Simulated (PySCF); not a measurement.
Ground-state electric properties of a mixed set of molecules.

All values: CAM-B3LYP/def2-SVPD (PySCF) at GFN2-xTB geometries, gas phase, one conformer each. Core orbitals are frozen in the response; Δα² is half the sum of the squared differences of the principal polarisabilities.

(1) Rank by HOMO–LUMO gap, highest first.
A. `O=C(O)CCC1C=C1`
B. `C#C/C=C/C(Cl)=C(/F)Cl`
C. `C=CC[C@@H]1COC1=O`
D. `COC(=O)c1ccon1`
E. `C[SiH](C)CC(=O)C=O`
F. `C=C/C=C/OC(C)=O`

(2) Rank by dipole moment, highest first.
A. `[CH3:1][O:2][C:3](=[O:4])[c:5]1[cH:6][cH:7][o:8][n:9]1` with C1–O2–C3–O4 0°, O2–C3–C5–C6 180°
B. `[CH3:1][O:2][C:3]([F:4])([F:5])[C@H:6]([F:7])[Cl:8]` with C1–O2–C3–F4 -55°, O2–C3–C6–F7 -179° (HC(Cl)(F)CF2OMe)
C. `[O:1]=[C:2]([OH:3])[CH2:4][CH2:5][CH:6]1[CH:7]=[CH:8]1` with O1–C2–O3–H -1°, O1–C2–C4–C5 -35°, C2–C4–C5–C6 -70°, C4–C5–C6–C7 87°
D. `[CH:1]#[C:2]/[CH:3]=[CH:4]/[C:5]([Cl:6])=[C:7](/[F:8])[Cl:9]` with C3–C4–C5–Cl6 0°
E. `[CH2:1]=[CH:2]/[CH:3]=[CH:4]/[O:5][C:6]([CH3:7])=[O:8]` with C1–C2–C3–C4 180°, C3–C4–O5–C6 180°, C4–O5–C6–C7 180°
F. `[CH2:1]=[CH:2][CH2:3][C@@H:4]1[CH2:5][O:6][C:7]1=[O:8]` with C1–C2–C3–C4 115°, C2–C3–C4–C5 -76°

(3) Rank by polarisability anisotropy Δα, highest first.
A. `[CH:1]#[C:2]/[CH:3]=[CH:4]/[C:5]([Cl:6])=[C:7](/[F:8])[Cl:9]` with C3–C4–C5–Cl6 0°
B. `[CH:1]#[C:2][C@@H:3]1[CH2:4][C@H:5]([CH2:6][Cl:7])[C:8]1=[O:9]` with C4–C5–C6–Cl7 73°
C. `[CH2:1]=[CH:2]/[CH:3]=[CH:4]/[O:5][C:6]([CH3:7])=[O:8]` with C1–C2–C3–C4 180°, C3–C4–O5–C6 180°, C4–O5–C6–C7 180°
D. `[CH3:1][O:2][C:3]([F:4])([F:5])[C@H:6]([F:7])[Cl:8]` with C1–O2–C3–F4 -55°, O2–C3–C6–F7 -179° (HC(Cl)(F)CF2OMe)
E. `[CH3:1][O:2][C:3](=[O:4])[c:5]1[cH:6][cH:7][o:8][n:9]1` with C1–O2–C3–O4 0°, O2–C3–C5–C6 180°
F. `[CH3:1][O:2][C:3](=[O:4])[C@@H:5]([F:6])[CH2:7][Cl:8]` with C1–O2–C3–O4 1°, O2–C3–C5–F6 19°, C3–C5–C7–Cl8 160°

Answers

(1) C (10.13 eV), A (9.61 eV), D (9.07 eV), F (7.85 eV), E (7.36 eV), B (6.91 eV).

(2) F (4.40 D), B (2.86 D), E (1.94 D), D (1.48 D), C (1.29 D), A (1.00 D).

(3) A (14.65 Å³), C (12.33 Å³), E (6.34 Å³), B (5.20 Å³), F (4.62 Å³), D (1.86 Å³).

All values together:

| SMILES | formula | μ (D) | HOMO (eV) | LUMO (eV) | α (Å³) | Δα (Å³) | electrons | α per electron (Å³) |
| --- | --- | --- | --- | --- | --- | --- | --- | --- |
| COC(=O)c1ccon1 | C5H5NO3 | 1.00 | -9.54 | -0.46 | 10.83 | 6.34 | 66 | 0.164 |
| C[SiH](C)CC(=O)C=O | C5H10O2Si | 2.04 | -8.77 | -1.41 | 13.47 | 3.85 | 70 | 0.192 |
| C#C/C=C/C(Cl)=C(/F)Cl | C6H3Cl2F | 1.48 | -8.01 | -1.10 | 16.70 | 14.65 | 82 | 0.204 |
| O=C(O)CCC1C=C1 | C6H8O2 | 1.29 | -8.56 | 1.05 | 10.82 | 2.72 | 60 | 0.180 |
| CC(F)(F)[SiH2]S | C2H6F2SSi | 1.45 | -9.02 | 0.63 | 10.84 | 2.16 | 66 | 0.164 |
| C#C[C@@H]1C[C@H](CCl)C1=O | C7H7ClO | 1.85 | -8.83 | -0.25 | 13.83 | 5.20 | 74 | 0.187 |
| C=CC[C@@H]1COC1=O | C6H8O2 | 4.40 | -9.26 | 0.87 | 11.06 | 4.21 | 60 | 0.184 |
| C=C/C=C/OC(C)=O | C6H8O2 | 1.94 | -7.83 | 0.02 | 13.36 | 12.33 | 60 | 0.223 |
| COC(=O)[C@@H](F)CCl | C4H6ClFO2 | 2.68 | -9.94 | 0.50 | 10.48 | 4.62 | 72 | 0.146 |
| COC(F)(F)[C@H](F)Cl | C3H4ClF3O | 2.86 | -10.64 | 1.03 | 8.63 | 1.86 | 74 | 0.117 |

Conformers: `[CH3:1][O:2][C:3](=[O:4])[c:5]1[cH:6][cH:7][o:8][n:9]1` with C1–O2–C3–O4 0°, O2–C3–C5–C6 180°; `[CH3:1][SiH:2]([CH3:3])[CH2:4][C:5](=[O:6])[CH:7]=[O:8]` with C1–Si2–C4–C5 -77°, Si2–C4–C5–O6 90°, C4–C5–C7–O8 22°; `[CH:1]#[C:2]/[CH:3]=[CH:4]/[C:5]([Cl:6])=[C:7](/[F:8])[Cl:9]` with C3–C4–C5–Cl6 0°; `[O:1]=[C:2]([OH:3])[CH2:4][CH2:5][CH:6]1[CH:7]=[CH:8]1` with O1–C2–O3–H -1°, O1–C2–C4–C5 -35°, C2–C4–C5–C6 -70°, C4–C5–C6–C7 87°; `[CH3:1][C:2]([F:3])([F:4])[SiH2:5][SH:6]` with C1–C2–Si5–S6 -65°, C2–Si5–S6–H -39°; `[CH:1]#[C:2][C@@H:3]1[CH2:4][C@H:5]([CH2:6][Cl:7])[C:8]1=[O:9]` with C4–C5–C6–Cl7 73°; `[CH2:1]=[CH:2][CH2:3][C@@H:4]1[CH2:5][O:6][C:7]1=[O:8]` with C1–C2–C3–C4 115°, C2–C3–C4–C5 -76°; `[CH2:1]=[CH:2]/[CH:3]=[CH:4]/[O:5][C:6]([CH3:7])=[O:8]` with C1–C2–C3–C4 180°, C3–C4–O5–C6 180°, C4–O5–C6–C7 180°; `[CH3:1][O:2][C:3](=[O:4])[C@@H:5]([F:6])[CH2:7][Cl:8]` with C1–O2–C3–O4 1°, O2–C3–C5–F6 19°, C3–C5–C7–Cl8 160°; `[CH3:1][O:2][C:3]([F:4])([F:5])[C@H:6]([F:7])[Cl:8]` with C1–O2–C3–F4 -55°, O2–C3–C6–F7 -179°.

**Question.** How closely does the mean polarisability follow the number of electrons in this set?

**Answer.** The correlation coefficient is 0.42; α per electron runs from 0.117 to 0.223 Å³.

Cost: 10 timed runs behind this (TDDFT CAM-B3LYP/def2-SVPD; inputs of 12 to 18 atoms) took 29 s to 3 min of wall time each (median 61 s), on one thread of various AMD EPYC and Arm Neoverse processors (where recorded). Some hosts were shared, so the times are rough.
